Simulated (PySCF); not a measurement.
Species: C3H4GeO.
Atom-mapped SMILES: `[CH:1]#[C:2][GeH2:3][CH:4]=[O:5]` (hydrogens: H6 on C1; H7, H8 on Ge3; H9 on C4)

Structure used (PBE0-D3(BJ)/def2-SVP), in Å, numbered top down from 1:
```
atom  x, y, z in Å
C1     2.484   -0.442    0.164
C2     1.396    0.065   -0.029
Ge3   -0.347    0.775   -0.288
C4    -1.681   -0.635    0.214
O5    -2.837   -0.530   -0.089
H6     3.452   -0.882    0.331
H7    -0.544    1.993    0.627
H8    -0.555    1.164   -1.757
H9    -1.310   -1.524    0.795
```

The closed-shell ground state was solved at several levels (PySCF, density fitting, gas phase). Relativistic effects, spin–orbit coupling among them, are left out although an element past zinc is present.

| level | basis functions | HOMO (eV) | LUMO (eV) | gap (eV) | dipole (D) |
| --- | --- | --- | --- | --- | --- |
| B3LYP/pcJ-1 (pcSseg-1 on Ge) | 189 | -6.93 | -1.91 | 5.02 | 2.21 |
| wB97X-D/pcSseg-2 | 263 | -9.02 | 0.12 | 9.14 | 2.31 |
| PBE0/pcSseg-1 | 129 | -7.15 | -1.66 | 5.49 | 2.22 |

Task: Estimate the row for CAM-B3LYP/def2-SVPD, a basis of 153 functions; the other rows only guide the guess.

Result: HOMO -8.60 eV, LUMO -0.61 eV, gap 7.99 eV, dipole 2.42 D.

Task: Over all these levels, which gives the widest orbital gap and which the narrowest?

Result: wB97X-D/pcSseg-2 (range-separated hybrid) has the widest, 9.14 eV, and B3LYP/pcJ-1 (pcSseg-1 on Ge) (global hybrid, 20 % exact exchange) the narrowest, 5.02 eV. Functional and basis both differ between the two, so the spread mixes both effects.

Task: How far do the dipole and the HOMO energy spread over the levels?

Result: The dipole runs from 2.21 to 2.42 D (mean 2.29 D) and the HOMO from -9.02 to -6.93 eV.

One conformer stands for the species.

Timing: 4 timed runs behind this (inputs of 9 atoms) took 15 to 61 s of wall time each, on one thread of Arm Neoverse V1. Among them: PBE0/pcSseg-1 NMR shielding, 15 s; wB97X-D/pcSseg-2 NMR shielding, 40 s; TDDFT CAM-B3LYP/def2-SVPD, 61 s. This isn't a like-for-like benchmark. The hosts were shared with other jobs.
